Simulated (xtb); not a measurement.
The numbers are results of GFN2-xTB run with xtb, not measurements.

```
xtb start.xyz --ohess tight --gfn 2 --chrg 0 --uhf 0 --iterations 400

# start.xyz
5

C      1.088495     0.140826     0.004218
C     -0.033674    -0.197015     0.258669
O     -1.274199    -0.572644     0.540257
H      2.087568     0.432350    -0.221041
H     -1.868189     0.196483     0.543622
```

Output:

```
[...]
          :  max. iterations                   400          :
          :  Hamiltonian                  GFN2-xTB          :
          :  restarted?                      false          :
          :  GBSA solvation                  false          :
          :  PC potential                    false          :
          :  electronic temp.          300.0000000     K    :
          :  accuracy                    1.0000000          :
          :  -> integral cutoff          0.2500000E+02      :
          :  -> integral neglect         0.1000000E-07      :
          :  -> SCF convergence          0.1000000E-05 Eh   :
          :  -> wf. convergence          0.1000000E-03 e    :
          :  Broyden damping             0.4000000          :
          :  net charge                          0          :
          :  unpaired electrons                  0          :
          ...................................................

 iter      E             dE          RMSdq      gap      omega  full diag
   1     -9.4497672 -0.944977E+01  0.345E-06    6.67       0.0  T
   2     -9.4497672  0.177636E-14  0.208E-06    6.67   21498.8  T
   3     -9.4497672  0.710543E-14  0.188E-06    6.67   23732.8  T

   *** convergence criteria satisfied after 3 iterations ***

         #    Occupation            Energy/Eh            Energy/eV
      -------------------------------------------------------------
         1        2.0000           -0.7150991             -19.4588
         2        2.0000           -0.6311105             -17.1734
         3        2.0000           -0.5957405             -16.2109
         4        2.0000           -0.5519857             -15.0203
         5        2.0000           -0.5234533             -14.2439
         6        2.0000           -0.4904007             -13.3445
         7        2.0000           -0.4075047             -11.0888
         8        2.0000           -0.3878219             -10.5532 (HOMO)
         9                         -0.1427090              -3.8833 (LUMO)
        10                         -0.1243059              -3.3825
        11                          0.0393130               1.0698
        12                          0.1653863               4.5004
        13                          0.3723349              10.1317
        14                          1.4895469              40.5326
      -------------------------------------------------------------
                  HL-Gap            0.2451129 Eh            6.6699 eV
             Fermi-level           -0.2652655 Eh           -7.2182 eV


         :::::::::::::::::::::::::::::::::::::::::::::::::::::
         ::                     SUMMARY                     ::
         :::::::::::::::::::::::::::::::::::::::::::::::::::::
         :: total energy              -9.278695819084 Eh    ::
         :: gradient norm              0.000272173940 Eh/a0 ::
         :: HOMO-LUMO gap              6.669860822772 eV    ::
         ::.................................................::
         :: SCC energy                -9.449767279501 Eh    ::
         :: -> isotropic ES            0.017635694292 Eh    ::
         :: -> anisotropic ES          0.004985897982 Eh    ::
         :: -> anisotropic XC          0.005183755384 Eh    ::
         :: -> dispersion             -0.001322948103 Eh    ::
         :: repulsion energy           0.171071460416 Eh    ::
         :: add. restraining           0.000000000000 Eh    ::
         :: total charge               0.000000000000 e     ::
         :::::::::::::::::::::::::::::::::::::::::::::::::::::

           -------------------------------------------------
          |                Numerical Hessian                |
           -------------------------------------------------
step length          :   0.00500
SCC accuracy         :   0.30000
Hessian scale factor :   1.00000
frozen atoms in %    :   0.00000    0
RMS gradient         :   0.00027
estimated CPU  time      0.00 min
estimated wall time      0.00 min

writing file <hessian>.

 projected vibrational frequencies (cm⁻¹)
eigval :       -0.00    -0.00     0.00     0.00     0.00     0.00
eigval :      269.69   298.66   592.96   634.27  1086.36  1154.58
eigval :     2351.13  3435.07  3500.42
           -------------------------------------------------
          |                Property Printout                |
           -------------------------------------------------

    * Orbital Energies and Occupations

         #    Occupation            Energy/Eh            Energy/eV
      -------------------------------------------------------------
         1        2.0000           -0.7150991             -19.4588
         2        2.0000           -0.6311105             -17.1734
         3        2.0000           -0.5957405             -16.2109
         4        2.0000           -0.5519857             -15.0203
         5        2.0000           -0.5234533             -14.2439
         6        2.0000           -0.4904007             -13.3445
         7        2.0000           -0.4075048             -11.0888
         8        2.0000           -0.3878219             -10.5532 (HOMO)
         9                         -0.1427090              -3.8833 (LUMO)
        10                         -0.1243059              -3.3825
        11                          0.0393130               1.0698
        12                          0.1653863               4.5004
        13                          0.3723349              10.1317
        14                          1.4895469              40.5326
      -------------------------------------------------------------
                  HL-Gap            0.2451129 Eh            6.6699 eV
             Fermi-level           -0.2652655 Eh           -7.2182 eV

     #   Z          covCN         q      C6AA      α(0)
     1   6 C        1.909    -0.166    35.868     9.672
     2   6 C        1.836     0.112    28.399     8.609
     3   8 O        1.660    -0.334    19.615     5.979
     4   1 H        0.928     0.085     1.932     2.173
     5   1 H        0.805     0.304     0.708     1.322

 Mol. C6AA /au·bohr⁶  :        321.218531
 Mol. C8AA /au·bohr⁸  :       7790.911567
 Mol. α(0) /au        :         27.755151

Wiberg/Mayer (AO) data.
largest (>0.10) Wiberg bond orders for each atom
Molecule has the following symmetry elements: (sigma)
It seems to be the Cs point group

 ---------------------------------------------------------------------------
     #   Z sym  total        # sym  WBO       # sym  WBO       # sym  WBO
 ---------------------------------------------------------------------------
     1   6 C    3.959 --     2 C    2.784     4 H    0.973     3 O    0.170
     2   6 C    3.930 --     1 C    2.784     3 O    1.136
     3   8 O    2.191 --     2 C    1.136     5 H    0.873     1 C    0.170
     4   1 H    0.993 --     1 C    0.973
     5   1 H    0.907 --     3 O    0.873
 ---------------------------------------------------------------------------

Topologies differ in total number of bonds
Writing topology from bond orders to xtbtopo.mol

molecular dipole:
                 x           y           z       tot (Debye)
 q only:       -0.298       0.441      -0.006
   full:       -0.381       0.621      -0.016       1.851
molecular quadrupole (traceless):
                xx          xy          yy          xz          yz          zz
 q only:        2.646      -1.574      -1.564      -0.668       0.635      -1.082
  q+dip:        5.522      -1.474      -3.111      -1.539       0.742      -2.411
   full:        4.058      -2.240      -2.294      -1.021       0.876      -1.765

           -------------------------------------------------
          |                Geometry Summary                 |
           -------------------------------------------------

      molecular mass/u    :       42.0367582
   center of mass at/Å    :       -0.1736690      -0.2067141       0.2859803
  moments of inertia/u·Å² :        0.7433117E+00   0.5144296E+02   0.5218627E+02
rotational constants/cm⁻¹ :        0.2267909E+02   0.3276956E+00   0.3230281E+00

 * 4 selected distances

     #   Z          #   Z                                           value/Å
     1   6 C        2   6 C                                       1.1959222
     2   6 C        3   8 O                                       1.3044544 (max)
     1   6 C        4   1 H                                       1.0452570
     3   8 O        5   1 H                                       0.9636005 (min)

 * 4 distinct bonds (by element types)

   Z      Z             #   av. dist./Å        max./Å        min./Å
   1 H    6 C           1     1.0452570     1.0452570     1.0452570
   6 C    6 C           1     1.1959222     1.1959222     1.1959222
   1 H    8 O           1     0.9636005     0.9636005     0.9636005
   6 C    8 O           1     1.3044544     1.3044544     1.3044544

           -------------------------------------------------
          |               Frequency Printout                |
           -------------------------------------------------
 projected vibrational frequencies (cm⁻¹)
eigval :       -0.00    -0.00     0.00     0.00     0.00     0.00
eigval :      269.69   298.66   592.96   634.27  1086.36  1154.58
eigval :     2351.13  3435.07  3500.42
 reduced masses (amu)
   1: 12.94   2: 13.84   3: 11.81   4: 11.14   5: 14.03   6:  1.16   7: 11.58   8: 11.52
   9:  3.33  10:  2.36  11: 13.79  12:  3.04  13: 11.14  14:  2.54  15:  1.87
 IR intensities (km·mol⁻¹)
   1:  0.87   2:  2.18   3:  1.37   4:  1.39   5:  9.17   6:168.94   7: 27.46   8: 11.65
   9: 14.48  10: 29.38  11:141.13  12:148.23  13:200.27  14: 27.11  15: 21.24
 Raman intensities (Ä⁴*amu⁻¹)
   1:  0.00   2:  0.00   3:  0.00   4:  0.00   5:  0.00   6:  0.00   7:  0.00   8:  0.00
   9:  0.00  10:  0.00  11:  0.00  12:  0.00  13:  0.00  14:  0.00  15:  0.00
 output can be read by thermo (or use thermo option).
 writing <g98.out> molden fake output.
 recommended (thermochemical) frequency scaling factor: 1.0
           -------------------------------------------------
          |             Thermodynamic Functions             |
           -------------------------------------------------

cs  symmetry found (for desy threshold:  0.10E+00) used in thermo

          ...................................................
          :                      SETUP                      :
          :.................................................:
          :  # frequencies                           9      :
          :  # imaginary freq.                       0      :
          :  linear?                             false      :
          :  only rotor calc.                    false      :
          :  symmetry                               cs      :
          :  rotational number                       1      :
          :  scaling factor                  1.0000000      :
          :  rotor cutoff                   50.0000000 cm⁻¹ :
          :  imag. cutoff                  -20.0000000 cm⁻¹ :
          :.................................................:

    mode    ω/cm⁻¹     T·S(HO)/kcal·mol⁻¹    T·S(FR)/kcal·mol⁻¹   T·S(vib)
   ------------------------------------------------------------------------
       1    269.69    -0.47649 ( 99.88%)    -0.55677 (  0.12%)    -0.47659
       2    298.66    -0.42468 ( 99.92%)    -0.52660 (  0.08%)    -0.42476
   ------------------------------------------------------------------------

   temp. (K)  partition function   enthalpy   heat capacity  entropy
                                   cal/mol     cal/K/mol   cal/K/mol   J/K/mol
 298.15  VIB   2.02                  774.191      5.942      3.996
         ROT  0.341E+04              888.752      2.981     19.148
         INT  0.690E+04             1662.943      8.923     23.143
         TR   0.264E+27             1481.254      4.968     37.118
         TOT                        3144.1969    13.8912    60.2612   252.1328

       T/K    H(0)-H(T)+PV         H(T)/Eh          T*S/Eh         G(T)/Eh
   ------------------------------------------------------------------------
    298.15    0.501060E-02    0.353629E-01    0.286320E-01    0.673089E-02
   ------------------------------------------------------------------------

         :::::::::::::::::::::::::::::::::::::::::::::::::::::
         ::                  THERMODYNAMIC                  ::
         :::::::::::::::::::::::::::::::::::::::::::::::::::::
         :: total free energy          -9.271964924122 Eh   ::
         ::.................................................::
         :: total energy               -9.278695819084 Eh   ::
         :: zero point energy           0.030352334364 Eh   ::
         :: G(RRHO) w/o ZPVE           -0.023621439402 Eh   ::
         :: G(RRHO) contrib.            0.006730894962 Eh   ::
         :::::::::::::::::::::::::::::::::::::::::::::::::::::

optimized geometry written to: xtbopt.xyz

           -------------------------------------------------
          | TOTAL ENERGY               -9.278695819084 Eh   |
          | TOTAL ENTHALPY             -9.243332888048 Eh   |
          | TOTAL FREE ENERGY          -9.271964924122 Eh   |
          | GRADIENT NORM               0.000272173433 Eh/α |
          | HOMO-LUMO GAP               6.669860872526 eV   |
           -------------------------------------------------

------------------------------------------------------------------------
```

Cost: roughly 0.06 core-seconds.
